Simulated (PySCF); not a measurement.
## 3-fluorotoluene: full NMR table

- Formula: C7H7F
- SMILES: Cc1cccc(F)c1
- Point group of the computed structure: C1
- Degrees of unsaturation: 4
- Carbon signals: 7
- Proton signals: 5

Mapped SMILES: `[CH3:1][c:2]1[cH:3][cH:4][cH:5][c:6]([F:7])[cH:8]1`. Each H is labelled by its parent atom.

[PySCF 2.14: PBE0/pcSseg-1 with gauge-including orbitals; coordinates at the GFN2-xTB level; fast rotation and ring inversion assumed for equivalent nuclei; a single conformation; non-relativistic Hamiltonian; no solvent]

δ = σ(ref) − σ, references computed at the same level: 1H (σref 31.72), 13C (σref 186.93) vs TMS; CFCl3 for 19F (σref 170.95).

```tsv
carbon	δC, type	δH (multiplicity)	HMBC from (2–3 bonds)	span of the C tensor (ppm)
C1	24.1, CH3	2.51 (s)	H(C3), H(C8)	47
C2	146.3, C	–	H(C4), H(C3), H(C8), H(C1)	234
C3	129.3, CH	7.21 (d)	H(C4), H(C8), H(C5), H(C1)	211
C4	135.5, CH	7.54 (m)	H(C3), H(C5)	231
C5	118.0, CH	7.14 (m)	H(C4), H(C3), H(C8)	185
C6	173.2, C	–	H(C4), H(C8), H(C5)	157
C8	121.4, CH	7.18 (m)	H(C3), H(C5), H(C1)	172
```

Other nuclei:
| atoms | nucleus | environment | δ (ppm) | σ (ppm) |
| --- | --- | --- | --- | --- |
| F7 | 19F | aryl fluorine | -116.1 | 287.0 |

1. Carbon types of the structure: 2 × C, 4 × CH, 1 × CH3, which accounts for all hydrogens.
2. δC 173.2: aromatic carbon bearing fluorine; the electronegative substituent deshields the carbon that carries it.
3. δC 146.3: substituted aromatic carbon.
4. δC 135.5, 129.3, 121.4, 118.0: aromatic CH.
5. δH 7.54, 7.21, 7.18, 7.14: hydrogen on an aromatic CH; the ring current deshields protons in the ring plane.
6. δH 2.51: hydrogen on a methyl carbon on an aromatic ring; benzylic-type position, deshielded by the ring.

Splittings by 19F in the carbon and heteronuclear signals aren't shown, as no couplings were computed. Shifts are as computed. Against solution values, carbons near 30 ppm lie about +3 ppm off and those near 130 ppm about +5 ppm. Of 1211 compounds with measured shifts, 218 miss one by over three times the rms of a fit or turn the order of signals round; such compounds aren't used in these exercises. Unscaled 19F shifts against computed CFCl3 carry errors that often reach 10 to 50 ppm. No couplings were computed; multiplicities are counted from neighbouring protons, with m where these are inequivalent, close in shift, in a saturated or five-membered ring or joined by F or P, and br s for small geminal =CH2 splittings.

The PBE0/pcSseg-1 NMR shielding run behind this (15 atoms in its input) needed 19 s of wall time on one thread (processor not recorded).
